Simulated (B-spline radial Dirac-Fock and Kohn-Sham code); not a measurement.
Electron momentum distribution of Ra²⁰⁺: Compton profiles

System: the Ra²⁰⁺ ion in the configuration [Xe] 4f14.

These are calculated numbers from a B-spline atomic structure program; the model is the impulse approximation on Dirac-Fock orbitals of the configuration average with a finite nucleus. pz is in atomic units of momentum; subshell profiles are per electron, for a selection of subshells; open shells are spread over both j values by their weights.

| pz | J total | J 2p1/2 | J 4d3/2 | J 4f7/2 | J 5p3/2 |
| --- | --- | --- | --- | --- | --- |
| 1.4 | 3.976 | 0.0137 | 0.0629 | 0.0511 | 0.150 |
| 1.6 | 3.867 | 0.0137 | 0.0629 | 0.0511 | 0.140 |
| 1.8 | 3.749 | 0.0137 | 0.0629 | 0.0511 | 0.129 |
| 2 | 3.625 | 0.0137 | 0.0628 | 0.0511 | 0.116 |
| 2.5 | 3.313 | 0.0137 | 0.0625 | 0.0511 | 0.0821 |
| 3 | 3.034 | 0.0137 | 0.0617 | 0.0509 | 0.0515 |
| 4 | 2.630 | 0.0137 | 0.0582 | 0.0499 | 0.0197 |
| 5 | 2.328 | 0.0137 | 0.0514 | 0.0474 | 0.0150 |
| 7 | 1.705 | 0.0137 | 0.0319 | 0.0376 | 0.0106 |
| 10 | 1.004 | 0.0135 | 0.00974 | 0.0203 | 0.00209 |
| 15 | 0.5016 | 0.0127 | 0.00242 | 0.00530 | 0.00132 |
| 20 | 0.2835 | 0.0114 | 0.00222 | 0.00129 | 0.000446 |
| 30 | 0.1126 | 0.00773 | 0.000811 | 9.08e-05 | 0.000101 |
| 40 | 0.05387 | 0.00456 | 0.000208 | 9.10e-06 | 8.21e-05 |
| 60 | 0.01762 | 0.00139 | 1.65e-05 | < 1e-6 | 2.15e-05 |
| 100 | 0.004032 | 0.000170 | < 1e-6 | < 1e-6 | 1.41e-06 |

Q: What is the peak value J(0), and which subshell contributes most to it?

A: J(0) = 4.338. The 5p3/2 subshell gives the largest part, 15 %.

Mean momentum ⟨p⟩ by subshell (a.u.): 1s1/2 102, 2s1/2 36.5, 2p1/2 47.5, 2p3/2 39.2, 3s1/2 18.2, 3p1/2 21.7, 3p3/2 19.2, 3d3/2 23.1, 3d5/2 22.3, 4s1/2 9.69, 4p1/2 10.9, 4p3/2 9.89, 4d3/2 11.1, 4d5/2 10.8, 4f5/2 11.7, 4f7/2 11.6, 5s1/2 5.09, 5p1/2 5.53, 5p3/2 5.14.
